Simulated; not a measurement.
The numbers below are computed, except where a source is named.
Fr LXXXI, 7 electrons, occupied as [He] 2s2 2p3. Level of theory: Dirac Kohn-Sham, exchange-only PBE, spin-unpolarised, spherical densities, finite nucleus; open shells fill j = l - 1/2 first; Fermi nuclear charge, rms radius 5.6951 fm (a radial shooting solver on a logarithmic mesh with Libxc functionals).

Normalised radial functions P(r) = r R(r) (large component), r in bohr:

```
   r/bohr * 1s1/2, o 2p1/2, + 2p3/2 (the largest magnitude, 6.82, reaches the edge; | marks zero, & curves that meet)
 0.001624 + o                         *
 0.001952 |+o                            *
 0.002346 |+ o                               *
 0.002842 |+ o                                  *
 0.003417 |+  o                                     *
 0.004107 | +  o                                        *
 0.004976 |  +  o                                          *
 0.005981 |   +   o                                           *
  0.00719 |    +    o                                           *
 0.008711 |      +    o                                          *
  0.01047 |        +     o                                      *
  0.01269 |          +      o                                 *
  0.01525 |              +     o                          *
  0.01833 |                 +      o                 *
  0.02221 |                     +     o      *
   0.0267 |                         + *  o
  0.03209 |                   *        +   o
  0.03889 |            *                  + o
  0.04674 |       *                       +o
  0.05618 |   *                         o+
  0.06808 | *                     o  +
  0.08183 |*                o   +
  0.09915 *           o  +
   0.1192 *      o +
   0.1433 *  o +
   0.1736 *o+
   0.2086 &+
```

1s1/2: eigenvalue -110527 eV, 0 radial nodes, <r> = 0.0148 bohr, 90 % of the charge inside 0.0272 bohr. 2p1/2: eigenvalue -26500 eV, 0 radial nodes, <r> = 0.0486 bohr, 90 % of the charge inside 0.0814 bohr. 2p3/2: eigenvalue -23392 eV, 0 radial nodes, <r> = 0.0576 bohr, 90 % of the charge inside 0.0930 bohr.

Cost: the calculation behind this needed 0.03 s on one thread (processor not recorded).
